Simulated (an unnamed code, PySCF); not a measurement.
Molecule: SnCl$_{2}$ (charge 0, triplet). The triplet is an excited state; the ground state is a closed-shell singlet, and all values below are for ionisation from the triplet. 
Geometry from a B3LYP-D3(BJ)/def2-TZVP (unnamed code) optimisation:
SMILES: [Cl][Sn][Cl]
```xyz
3

Sn    -0.0188     0.0059     0.4882
Cl     1.3430     1.5678    -0.6865
Cl    -1.2878    -1.5852    -0.7495
```
Charge 0, spin multiplicity 3.

Wanted: vertical ionisation energy (to the doublet state of charge +1; each state is the SCF solution reached for its spin), in eV. Correlated levels leave the core frozen; radicals and triplets are spin-unrestricted; no spin-orbit term is included. Frozen are the shells of the preceding noble gas and the d and f shells that filled before the atom's block. Past Kr the def2 sets carry scalar-relativistic core potentials. CBS(X,Y): correlation extrapolated as X^-3; Hartree-Fock from the larger set. [CCSD(T)-MP2]/basis is that difference in the basis named.

| level | program | vertical ionisation energy (eV) | minus last row |
|---|---|---|---|
| HF/def2-SVPD | unnamed code | 7.26 | -0.06 |
| B3LYP/def2-TZVPD | unnamed code | 7.17 | -0.15 |
| M06-2X/def2-TZVPD | PySCF | 7.41 | 0.09 |
| MP2/def2-TZVPPD | unnamed code | 7.32 | 0.00 |
| RI-MP2/def2-QZVPPD | unnamed code | 7.35 | 0.03 |
| CCSD/def2-SVPD | unnamed code | 7.26 | -0.06 |
| RI-MP2/CBS(def2-TZVPPD,def2-QZVPPD)+[CCSD(T)-MP2]/def2-TZVPPD | unnamed code | 7.32 | 0.00 |

For comparison, minus the highest occupied orbital energy (PySCF): 4.15 eV at M06-L/def2-TZVPD, 8.01 eV at HF/def2-TZVPD, 6.37 eV at M06-2X/def2-TZVPD.
